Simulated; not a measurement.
Reaction (cleavage of the Si–B bond): `O[SiH2]B(F)Br` + `N=C(N)S` → `N=C(S)N[SiH2]O` + `FBBr`

Isolated molecules relaxed with PBE0-D4/def2-TZVP; ΔE leaves out vibrations. CCSD(T)/CBS adds triple-zeta CCSD(T) − MP2 to the extrapolated MP2 energy (def2 sets, frozen cores). For Br outer-core shells are correlated without core-valence functions, which leaves a few kJ/mol of doubt a bond. Scalar relativity is left out up to krypton. One conformer a species, not always the lowest.

`O[SiH2]B(F)Br`:

Cartesian coordinates in Å:
```
O 1.697 -0.194 -0.542
Si 0.373 -0.731 0.274
B -1.103 0.661 0.201
F -2.209 0.610 0.905
Br -0.911 2.159 -1.006
H 1.546 0.492 -1.196
H -0.166 -1.991 -0.313
H 0.773 -1.006 1.677
```

`N=C(N)S`:

```xyz
8

N     0.095   -0.111    1.584
C    -0.068   -0.052    0.331
N     0.876    0.503   -0.494
S    -1.517   -0.677   -0.505
H    -0.625   -0.661    2.040
H     1.619    0.963    0.011
H     0.537    1.005   -1.297
H    -0.916   -0.970   -1.670
```

`N=C(S)N[SiH2]O`:

Cartesian coordinates in Å:
```
N -1.382 -0.315 1.132
C -0.899 -0.815 0.072
S -1.357 -2.458 -0.412
N -0.005 -0.240 -0.809
Si 0.951 1.174 -0.484
O 2.204 0.917 0.539
H -1.088 0.650 1.269
H -2.255 -2.594 0.573
H 0.218 -0.796 -1.621
H 1.547 1.551 -1.780
H 0.044 2.212 0.065
H 2.020 0.714 1.457
```

`FBBr`:

Cartesian coordinates in Å:
```
F -0.324 0.005 1.335
B -0.081 0.139 0.056
Br 0.818 -1.266 -0.865
H -0.414 1.121 -0.526
```

```
         species  MP2/CBS(def2) energy (Eh)
 `O[SiH2]B(F)Br`                -3064.02813
       `N=C(N)S`                 -547.56173
`N=C(S)N[SiH2]O`                 -913.06697
          `FBBr`                -2698.55716
```

Work out ΔE.

ΔE = (-913.06697) + (-2698.55716) − (-3064.02813) − (-547.56173) = -0.03427 Eh = -90.0 kJ/mol. CCSD(T)/CBS gives -82.1 kJ/mol.

Largest T1 diagnostic among the species: 0.014.

From PBE to PBE0 (25 % exact exchange), in def2-TZVPP and without D4, ΔE moves by −8.1 kJ/mol. The D4 term adds −3.4 kJ/mol with B3LYP and −2.2 kJ/mol with PBE0; it sums over pairs of atoms, weighted by their polarisabilities, and B3LYP, whose exchange is more repulsive, gets the larger term.

B3LYP here is the variant with VWN-RPA as its local correlation; programs differ in this.

Wall times of runs on species here (4 to 12 atoms): PBE0-D4/def2-TZVPP single point (4 runs), 0.85 to 3.2 s each on 2 to 4 threads, plus one NVIDIA H100 GPU for one of the runs; CCSD(T)/def2-TZVPP single point (4 runs), 4.9 s to 2.8 min each on 2 to 4 threads, plus one NVIDIA H100 GPU for one of the runs; PBE0-D4/def2-TZVP relaxation (4 runs), 8 to 48 s each on 2 to 4 threads, plus one NVIDIA H100 GPU for one of the runs; PBE0-D4/def2-TZVP vibrational analysis (3 runs), 29 s to 2.2 min each on 2 to 4 threads. They ran on various AMD EPYC, Arm Neoverse and Intel Xeon processors (where recorded). Some hosts and some GPUs were shared with other jobs. The program was a development build.
